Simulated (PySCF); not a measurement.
Ga(OH)3(NH3) (GaH6NO3), SMILES N.[OH][Ga]([OH])[OH] (of its parts, which are bonded in the computed structure), neutral, multiplicity 1. Atoms are numbered in the order given.

```xyz
11

Ga     0.0000     0.0000     0.1914
O      1.3245     1.2053     0.4537
H      2.0186     0.8567     1.0262
O      0.3815    -1.7497     0.4537
H     -0.2673    -2.1766     1.0262
O     -1.7061     0.5444     0.4537
H     -1.7513     1.3198     1.0262
N      0.0000     0.0000    -1.8862
H     -0.9148     0.2941    -2.2325
H      0.2027    -0.9393    -2.2325
H      0.7121     0.6452    -2.2325
```
Charge 0, spin multiplicity 1.

Coordinates come from a r2SCAN-D4/def2-SVP optimisation. One conformer was computed; it need not be the lowest.

Two levels are set side by side: PBE/pcSseg-1 (PySCF) and PBE0/pcSseg-1 (PySCF). GIAO shifts against H2O (¹⁷O), NH3 (¹⁵N), TMS (¹H) at the same level; non-relativistic, no solvent, atoms listed together averaged. Differences are taken from unrounded values.

| quantity | PBE |
|---|---|
| δ(¹⁷O) of O2, O4, O6 (ppm) | 28.6 |
| δ(¹H) of H3, H5, H7 (ppm) | 0.50 |
| δ(¹⁵N) of N8 (ppm) | 44.7 |
| δ(¹H) of H9, H10, H11 (ppm) | 2.15 |

### Question
These are the PBE values. What does PBE0 give? (The exact figures need the calculation; the answer reports its results.)

### Answer

| quantity | PBE0 | PBE minus PBE0 |
|---|---|---|
| δ(¹⁷O) of O2, O4, O6 (ppm) | 15.1 | 13.4 |
| δ(¹H) of H3, H5, H7 (ppm) | 0.49 | 0.01 |
| δ(¹⁵N) of N8 (ppm) | 38.9 | 5.8 |
| δ(¹H) of H9, H10, H11 (ppm) | 2.33 | -0.18 |

Rough cost on one machine, each run with all the roots and properties that it gave: PBE0 against PBE within a factor of 2.
